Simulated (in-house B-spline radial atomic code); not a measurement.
Orbital energies and mean radii along the 84-electron series, configuration 1s2 2s2 2p6 3s2 3p6 3d10 4s2 4p6 4d10 4f14 5s2 5p6 5d10 6s2 6p1/2(2) 6p3/2(2). The effective charge is n√(-2ε), a non-relativistic measure. Computed with a B-spline radial code for spherical atoms: Dirac-Hartree-Fock, jj configuration that fills j = l - 1/2 first, finite nuclei.

| ion | Z | energy of 6p1/2 (Eh) | mean radius of 6p1/2 (bohr) | energy of 5p3/2 (Eh) | mean radius of 5p3/2 (bohr) | effective charge of 6p1/2 |
| --- | --- | --- | --- | --- | --- | --- |
| Po | 84 | -0.3923 | 2.5734 | -4.3472 | 0.95128 | 5.3147 |
| At+ | 85 | -0.7605 | 2.2969 | -5.0778 | 0.92399 | 7.3997 |
| Rn2+ | 86 | -1.188 | 2.0994 | -5.8861 | 0.89816 | 9.2486 |
| Fr3+ | 87 | -1.6669 | 1.9466 | -6.7611 | 0.87369 | 10.955 |
| Ra4+ | 88 | -2.1929 | 1.8225 | -7.6966 | 0.8505 | 12.565 |
| Ac5+ | 89 | -2.7636 | 1.7184 | -8.689 | 0.82849 | 14.106 |
| Th6+ | 90 | -3.3772 | 1.6289 | -9.7356 | 0.8076 | 15.594 |
| Pa7+ | 91 | -4.0325 | 1.5506 | -10.834 | 0.78774 | 17.039 |
| U8+ | 92 | -4.7286 | 1.4813 | -11.984 | 0.76885 | 18.451 |

Problem. How does the screening of 6p1/2 change?

Solution. Z less the effective charge goes from 78.69 at Z = 84 to 73.55 at Z = 92; as the effective charge is taken from the energy by the non-relativistic formula, relativistic binding enters this too.

Time and hardware: 9 timed runs behind this took 1.1 to 1.9 s of wall time each (median 1.5 s), on one thread (processor not recorded).
